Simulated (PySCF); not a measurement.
A GIAO shielding run with PySCF 2.14.0 with density-fitted response routines (density fitting, non-relativistic, gas phase) on `InChI=1S/C7H9O2/c1-6-3-4-7(8-2)5-9-6/h3-5H,1-2H3/q+1`:

```
$ OMP_NUM_THREADS=1 python probes_run.py task.json out

{"job": {"kind": "nmr", "xc": "PBE0", "basis": "pcSseg-1"}, "charge": 1, "multiplicity": 1}
C      3.276556     0.168491     0.005959
O      2.277048    -0.706308     0.519014
C      1.001889    -0.425419     0.353389
C      0.467733     0.705925    -0.311827
C     -0.899132     0.857572    -0.401603
C     -1.746163    -0.099408     0.160467
C     -3.223715    -0.039433     0.124505
O     -1.221914    -1.138796     0.771716
C      0.068228    -1.322417     0.879899
H      3.210788     1.157451     0.464352
H      4.223934    -0.292202     0.277026
H      3.211788     0.249960    -1.081071
H      1.120552     1.446704    -0.746884
H     -1.326131     1.711066    -0.903813
H     -3.580863     0.873119     0.601442
H     -3.649495    -0.899919     0.633675
H     -3.580044    -0.019388    -0.905286
H      0.360182    -2.220681     1.407704
```

Hardware: 1 thread of an Arm Neoverse V2, shared host. The job also computes population analyses, field gradients, ring-centre shieldings.

Task: How large is the calculation?

Result: 66 electrons, 198 basis functions and 1021 auxiliary functions.

Task: How long does it take, and how much memory does it need?

Result: 32 s of wall time, with 15 SCF cycles and 5 response iterations; peak memory 0.86 GiB. Times on a shared host scatter by some tens of per cent.
